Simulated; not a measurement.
Born–Oppenheimer molecular dynamics of C2H5BN2S (11 atoms, charge 0, multiplicity 1). It starts from a relaxed structure.

Computed with RKS PBE0/6-31G.

```
ensemble                      : NVE (velocity Verlet)
time step                     : 0.5 fs
steps asked                   : 199
starting velocities drawn for : 300 K
seed                          : 672491
```

Frames 0.5 fs apart, positions in Å, forces in eV/Å.

Velocities at 80.0 fs (Å/ps):

```
N -0.41 4.73 -1.01
B -0.19 2.14 3.37
N 2.66 1.19 0.92
C -3.10 -3.44 -1.13
C -0.56 -9.17 0.12
S 1.20 1.77 0.25
H 5.04 -0.95 -10.38
H -2.06 1.71 -5.96
H 4.05 -3.75 -21.80
H -21.71 -0.58 4.28
H -9.21 -7.64 3.08
```

```xyz
11
Properties=species:S:1:pos:R:3:forces:R:3 time_fs=80.0 energy_less_start_eV=0.175 T=152
N -0.323 -1.747 0.718 -0.41 -0.47 0.15
B 0.096 -0.492 0.356 -0.11 -0.14 -0.20
N 1.194 0.342 0.887 0.97 0.85 2.36
C 0.847 1.278 -0.143 0.72 1.33 -0.72
C -0.164 0.602 -0.754 -0.42 0.00 0.21
S -1.054 0.775 -2.322 0.48 -0.06 -0.21
H -1.092 -2.205 0.257 -0.01 -0.06 -0.08
H 0.108 -2.275 1.456 0.04 -0.08 0.10
H 1.453 0.622 1.885 -0.55 -0.54 -2.21
H 1.415 2.217 -0.377 -0.65 -0.91 0.31
H -2.144 1.522 -1.948 -0.06 0.06 0.29
11
Properties=species:S:1:pos:R:3:forces:R:3 time_fs=80.5 energy_less_start_eV=0.139 T=182
N -0.323 -1.745 0.717 -0.50 -0.56 0.11
B 0.096 -0.491 0.358 -0.07 -0.13 -0.22
N 1.196 0.343 0.888 0.81 0.75 1.92
C 0.845 1.277 -0.144 0.63 1.21 -0.68
C -0.165 0.598 -0.754 -0.41 0.07 0.19
S -1.053 0.776 -2.321 0.44 -0.04 -0.19
H -1.089 -2.206 0.252 0.03 -0.02 -0.05
H 0.107 -2.275 1.454 0.07 -0.11 0.14
H 1.454 0.620 1.871 -0.43 -0.42 -1.79
H 1.403 2.216 -0.374 -0.55 -0.78 0.27
H -2.149 1.518 -1.946 -0.02 0.04 0.28
11
Properties=species:S:1:pos:R:3:forces:R:3 time_fs=81.0 energy_less_start_eV=0.103 T=213
N -0.324 -1.742 0.717 -0.58 -0.65 0.09
B 0.096 -0.490 0.360 -0.02 -0.12 -0.24
N 1.197 0.344 0.889 0.57 0.59 1.26
C 0.844 1.275 -0.145 0.48 0.99 -0.61
C -0.165 0.593 -0.754 -0.38 0.14 0.18
S -1.053 0.777 -2.321 0.39 -0.02 -0.17
H -1.087 -2.207 0.247 0.08 0.02 -0.02
H 0.106 -2.274 1.451 0.08 -0.13 0.18
H 1.455 0.616 1.853 -0.25 -0.24 -1.14
H 1.390 2.212 -0.371 -0.40 -0.58 0.21
H -2.154 1.514 -1.944 0.02 0.01 0.27
11
Properties=species:S:1:pos:R:3:forces:R:3 time_fs=81.5 energy_less_start_eV=0.081 T=231
N -0.324 -1.740 0.716 -0.63 -0.75 0.08
B 0.096 -0.489 0.361 0.04 -0.11 -0.26
N 1.199 0.345 0.890 0.26 0.38 0.38
C 0.842 1.274 -0.145 0.30 0.70 -0.53
C -0.166 0.589 -0.754 -0.34 0.22 0.17
S -1.052 0.777 -2.321 0.34 0.00 -0.14
H -1.084 -2.207 0.241 0.11 0.05 0.01
H 0.105 -2.274 1.449 0.09 -0.13 0.19
H 1.454 0.612 1.833 -0.01 -0.01 -0.29
H 1.376 2.208 -0.367 -0.22 -0.32 0.13
H -2.158 1.510 -1.940 0.07 -0.03 0.25
11
Properties=species:S:1:pos:R:3:forces:R:3 time_fs=82.0 energy_less_start_eV=0.085 T=227
N -0.325 -1.738 0.716 -0.65 -0.85 0.10
B 0.096 -0.488 0.363 0.10 -0.10 -0.26
N 1.201 0.346 0.891 -0.11 0.11 -0.68
C 0.841 1.273 -0.146 0.09 0.35 -0.43
C -0.166 0.584 -0.754 -0.30 0.30 0.15
S -1.051 0.778 -2.321 0.28 0.02 -0.11
H -1.081 -2.208 0.236 0.13 0.08 0.03
H 0.105 -2.274 1.447 0.08 -0.12 0.18
H 1.454 0.608 1.812 0.29 0.28 0.74
H 1.362 2.202 -0.363 -0.02 0.00 0.05
H -2.163 1.507 -1.937 0.11 -0.06 0.23
11
Properties=species:S:1:pos:R:3:forces:R:3 time_fs=82.5 energy_less_start_eV=0.117 T=200
N -0.325 -1.736 0.715 -0.65 -0.94 0.14
B 0.096 -0.487 0.364 0.15 -0.10 -0.27
N 1.202 0.347 0.892 -0.51 -0.16 -1.79
C 0.840 1.272 -0.148 -0.13 -0.03 -0.32
C -0.167 0.580 -0.753 -0.25 0.38 0.14
S -1.051 0.779 -2.321 0.23 0.05 -0.08
H -1.077 -2.208 0.231 0.13 0.09 0.04
H 0.105 -2.274 1.446 0.06 -0.10 0.16
H 1.455 0.605 1.792 0.61 0.58 1.81
H 1.347 2.197 -0.359 0.19 0.34 -0.04
H -2.167 1.503 -1.932 0.16 -0.09 0.20
11
Properties=species:S:1:pos:R:3:forces:R:3 time_fs=83.0 energy_less_start_eV=0.162 T=162
N -0.326 -1.735 0.715 -0.62 -1.02 0.21
B 0.096 -0.486 0.365 0.20 -0.11 -0.26
N 1.204 0.347 0.893 -0.84 -0.40 -2.72
C 0.839 1.271 -0.149 -0.34 -0.40 -0.22
C -0.167 0.575 -0.753 -0.20 0.45 0.12
S -1.050 0.780 -2.321 0.17 0.06 -0.05
H -1.074 -2.208 0.225 0.12 0.09 0.04
H 0.105 -2.275 1.445 0.03 -0.07 0.12
H 1.457 0.603 1.777 0.89 0.83 2.71
H 1.333 2.192 -0.355 0.39 0.67 -0.13
H -2.171 1.499 -1.927 0.20 -0.12 0.18
11
Properties=species:S:1:pos:R:3:forces:R:3 time_fs=83.5 energy_less_start_eV=0.197 T=134
N -0.327 -1.733 0.715 -0.56 -1.08 0.29
B 0.096 -0.486 0.367 0.23 -0.14 -0.25
N 1.205 0.348 0.893 -1.05 -0.53 -3.25
C 0.838 1.270 -0.150 -0.51 -0.70 -0.13
C -0.168 0.571 -0.753 -0.16 0.53 0.09
S -1.049 0.781 -2.321 0.13 0.08 -0.02
H -1.070 -2.208 0.220 0.09 0.09 0.04
H 0.105 -2.276 1.445 0.00 -0.03 0.07
H 1.461 0.602 1.768 1.05 0.97 3.20
H 1.320 2.189 -0.352 0.55 0.96 -0.20
H -2.174 1.495 -1.922 0.23 -0.14 0.16
11
Properties=species:S:1:pos:R:3:forces:R:3 time_fs=84.0 energy_less_start_eV=0.202 T=130
N -0.328 -1.732 0.714 -0.48 -1.13 0.37
B 0.096 -0.485 0.368 0.25 -0.18 -0.24
N 1.207 0.349 0.893 -1.05 -0.51 -3.19
C 0.836 1.269 -0.151 -0.63 -0.88 -0.06
C -0.169 0.567 -0.753 -0.13 0.60 0.06
S -1.048 0.782 -2.321 0.09 0.09 0.01
H -1.066 -2.207 0.215 0.05 0.07 0.02
H 0.105 -2.277 1.444 -0.04 0.01 0.02
H 1.467 0.605 1.767 1.03 0.95 3.12
H 1.308 2.189 -0.348 0.66 1.14 -0.25
H -2.177 1.490 -1.917 0.25 -0.16 0.14
11
Properties=species:S:1:pos:R:3:forces:R:3 time_fs=84.5 energy_less_start_eV=0.176 T=151
N -0.329 -1.731 0.714 -0.40 -1.15 0.46
B 0.096 -0.484 0.369 0.25 -0.24 -0.22
N 1.208 0.350 0.892 -0.87 -0.34 -2.59
C 0.835 1.268 -0.152 -0.67 -0.91 -0.03
C -0.170 0.563 -0.752 -0.11 0.66 0.01
S -1.048 0.783 -2.321 0.06 0.09 0.04
H -1.061 -2.207 0.210 0.00 0.04 0.00
H 0.105 -2.278 1.444 -0.08 0.04 -0.03
H 1.476 0.609 1.774 0.85 0.78 2.51
H 1.298 2.191 -0.346 0.70 1.20 -0.27
H -2.179 1.485 -1.911 0.27 -0.17 0.12
11
Properties=species:S:1:pos:R:3:forces:R:3 time_fs=85.0 energy_less_start_eV=0.139 T=182
N -0.330 -1.730 0.714 -0.31 -1.16 0.53
B 0.096 -0.483 0.370 0.23 -0.31 -0.19
N 1.209 0.351 0.891 -0.54 -0.07 -1.63
C 0.833 1.266 -0.154 -0.64 -0.79 -0.02
C -0.170 0.559 -0.752 -0.09 0.71 -0.04
S -1.047 0.784 -2.321 0.04 0.09 0.06
H -1.057 -2.206 0.205 -0.05 0.01 -0.02
H 0.104 -2.278 1.444 -0.10 0.07 -0.06
H 1.487 0.616 1.786 0.53 0.50 1.54
H 1.290 2.196 -0.344 0.67 1.12 -0.27
H -2.181 1.479 -1.904 0.27 -0.17 0.10
11
Properties=species:S:1:pos:R:3:forces:R:3 time_fs=85.5 energy_less_start_eV=0.111 T=205
N -0.331 -1.729 0.714 -0.24 -1.14 0.58
B 0.096 -0.482 0.372 0.20 -0.40 -0.17
N 1.209 0.351 0.890 -0.15 0.23 -0.56
C 0.831 1.265 -0.155 -0.53 -0.52 -0.04
C -0.171 0.555 -0.752 -0.09 0.76 -0.09
S -1.046 0.785 -2.321 0.02 0.08 0.08
H -1.053 -2.205 0.200 -0.10 -0.02 -0.04
H 0.104 -2.279 1.443 -0.12 0.08 -0.08
H 1.500 0.623 1.802 0.17 0.19 0.47
H 1.283 2.203 -0.343 0.57 0.91 -0.23
H -2.182 1.474 -1.898 0.27 -0.17 0.09
```

Of the whole run (100 fs, mean temperature of the second half 142 K): The conserved energy stayed within 0.36 meV per atom of its start (net change 0.071 meV per atom), so the integration is sound. The temperature averaged 0.47 of the 300 K drawn at the start: a run that starts near a minimum puts about half its kinetic energy into the potential. A run of 0.1 ps of so small a system gives no equilibrium averages. Limits of this set-up: no polarisation functions.

Run time: 8.9 min on 1 thread of Arm Neoverse V2 (shared host), peak memory 0.13 GiB.
